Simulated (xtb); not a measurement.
H₂P, charge +1, singlet, from a rough starting geometry (a state made from the parent by changing its charge); GFN2-xTB run with xtb 6.7.1.

The xtb input:
```
$ xtb mol.xyz --gfn 2 --chrg 1 --opt vtight --json

# file mol.xyz
3

P      0.03769267     0.03500146     0.63272273
H      0.01331003     1.02148890    -0.29404346
H      0.01196222    -1.05202310    -0.34554363
```

Output, abridged:

```
   ID    Z sym.   atoms
    1   15 P      1
    2    1 H      2, 3

           -------------------------------------------------
          |                Calculation Setup                |
           -------------------------------------------------

           -------------------------------------------------
          |                 G F N 2 - x T B                 |
           -------------------------------------------------

          ...................................................
          :                      SETUP                      :
          :.................................................:
          :  # basis functions                  12          :
          :  # atomic orbitals                  11          :
          :  # shells                            5          :
          :  # electrons                         6          :
          :  max. iterations                   250          :
          :  Hamiltonian                  GFN2-xTB          :
          :  restarted?                      false          :
          :  GBSA solvation                  false          :
          :  PC potential                    false          :
          :  electronic temp.          300.0000000     K    :
          :  accuracy                    1.0000000          :
          :  -> integral cutoff          0.2500000E+02      :
          :  -> integral neglect         0.1000000E-07      :
          :  -> SCF convergence          0.1000000E-05 Eh   :
          :  -> wf. convergence          0.1000000E-03 e    :
          :  Broyden damping             0.4000000          :
          :  net charge                          1          :
          :  unpaired electrons                  0          :
          ...................................................

 iter      E             dE          RMSdq      gap      omega  full diag
   1     -2.9740411 -0.297404E+01  0.197E+01    2.58       0.0  T
   2     -3.0026291 -0.285881E-01  0.117E+01    2.14       1.0  T
   3     -3.0050642 -0.243503E-02  0.224E+00    1.65       1.0  T
   4     -3.0068964 -0.183220E-02  0.677E-01    1.86       1.0  T
   5     -3.0071782 -0.281810E-03  0.175E-01    1.80       1.0  T
   6     -3.0071901 -0.118952E-04  0.205E-02    1.83       2.8  T
   7     -3.0071900  0.361425E-07  0.203E-02    1.82       2.8  T
   8     -3.0071902 -0.193049E-06  0.347E-03    1.82      16.6  T
   9     -3.0071902 -0.612957E-08  0.558E-04    1.83     103.5  T
  10     -3.0071902 -0.587690E-10  0.477E-05    1.83    1210.7  T

   *** convergence criteria satisfied after 10 iterations ***

         :::::::::::::::::::::::::::::::::::::::::::::::::::::
         ::                     SUMMARY                     ::
         :::::::::::::::::::::::::::::::::::::::::::::::::::::
         :: total energy              -2.989210805991 Eh    ::
         :: gradient norm              0.044286189204 Eh/a0 ::
         :: HOMO-LUMO gap              1.825036733830 eV    ::
         ::.................................................::
         :: SCC energy                -3.007190224784 Eh    ::
         :: -> isotropic ES            0.134607778503 Eh    ::
         :: -> anisotropic ES         -0.018293428227 Eh    ::
         :: -> anisotropic XC          0.005525164160 Eh    ::
         :: -> dispersion             -0.000309794927 Eh    ::
         :: repulsion energy           0.017979418794 Eh    ::
         :: add. restraining           0.000000000000 Eh    ::
         :: total charge               1.000000000000 e     ::
         :::::::::::::::::::::::::::::::::::::::::::::::::::::

      -----------------------------------------------------------
     |                   =====================                   |
     |                        A N C O P T                        |
     |                   =====================                   |
     |               Approximate Normal Coordinate               |
[...]
 * total energy  :    -2.9892108 Eh     change       -0.2007283E-12 Eh
 * total energy  :    -2.9910668 Eh     change       -0.1856038E-02 Eh
 * total energy  :    -2.9913557 Eh     change       -0.2888652E-03 Eh
 * total energy  :    -2.9913779 Eh     change       -0.2222304E-04 Eh
 * total energy  :    -2.9913825 Eh     change       -0.4584015E-05 Eh
 * total energy  :    -2.9913835 Eh     change       -0.9790549E-06 Eh
 * total energy  :    -2.9913835 Eh     change       -0.1620540E-08 Eh
   *** GEOMETRY OPTIMIZATION CONVERGED AFTER 7 ITERATIONS ***
         :: total energy              -2.991383497383 Eh    ::
[...]
         :: gradient norm              0.000002897909 Eh/a0 ::
         :: HOMO-LUMO gap              1.851420202152 eV    ::
         ::.................................................::
         :: SCC energy                -3.006550517176 Eh    ::
         :: -> isotropic ES            0.134499353001 Eh    ::
         :: -> anisotropic ES         -0.018636361079 Eh    ::
         :: -> anisotropic XC          0.005523972315 Eh    ::
         :: -> dispersion             -0.000310684355 Eh    ::
         :: repulsion energy           0.015167019793 Eh    ::
         :: add. restraining           0.000000000000 Eh    ::
         :: total charge               1.000000000000 e     ::
         :::::::::::::::::::::::::::::::::::::::::::::::::::::

           -------------------------------------------------
          |                Property Printout                |
           -------------------------------------------------

    * Orbital Energies and Occupations

         #    Occupation            Energy/Eh            Energy/eV
      -------------------------------------------------------------
         1        2.0000           -0.9218222             -25.0841
         2        2.0000           -0.7258946             -19.7526
         3        2.0000           -0.6912925             -18.8110 (HOMO)
         4                         -0.6232541             -16.9596 (LUMO)
         5                         -0.4328524             -11.7785
         6                         -0.3437822              -9.3548
         7                         -0.2483368              -6.7576
         8                         -0.2416863              -6.5766
         9                         -0.2375183              -6.4632
        10                          0.1914387               5.2093
        11                          0.6374115              17.3448
      -------------------------------------------------------------
                  HL-Gap            0.0680384 Eh            1.8514 eV
             Fermi-level           -0.6580239 Eh          -17.9057 eV

     #   Z          covCN         q      C6AA      α(0)
     1  15 P        1.951     0.636   151.041    23.217
     2   1 H        0.976     0.182     1.191     1.706
     3   1 H        0.976     0.182     1.191     1.706

 Mol. C6AA /au·bohr⁶  :        208.762757
 Mol. C8AA /au·bohr⁸  :       9795.652600
 Mol. α(0) /au        :         26.628611

Wiberg/Mayer (AO) data.
largest (>0.10) Wiberg bond orders for each atom

 ---------------------------------------------------------------------------
     #   Z sym  total        # sym  WBO       # sym  WBO       # sym  WBO
 ---------------------------------------------------------------------------
     1  15 P    1.928 --     2 H    0.964     3 H    0.964
     2   1 H    0.967 --     1 P    0.964
     3   1 H    0.967 --     1 P    0.964
 ---------------------------------------------------------------------------

Topologies differ in total number of bonds
Writing topology from bond orders to xtbtopo.mol

molecular dipole:
                 x           y           z       tot (Debye)
 q only:        0.054      -0.001       0.548
   full:        0.046       0.001       0.225       0.584
molecular quadrupole (traceless):
                xx          xy          yy          xz          yz          zz
 q only:       -1.233       0.000       0.863       0.075       0.006       0.370
  q+dip:       -1.602       0.000       1.665       0.054       0.014      -0.063
   full:        0.888       0.001       0.724      -0.052       0.019      -1.612

optimized geometry written to: xtbopt.xyz

           -------------------------------------------------
          | TOTAL ENERGY               -2.991383497383 Eh   |
          | GRADIENT NORM               0.000002897909 Eh/α |
          | HOMO-LUMO GAP               1.851420202152 eV   |
           -------------------------------------------------

normal termination of xtb
```
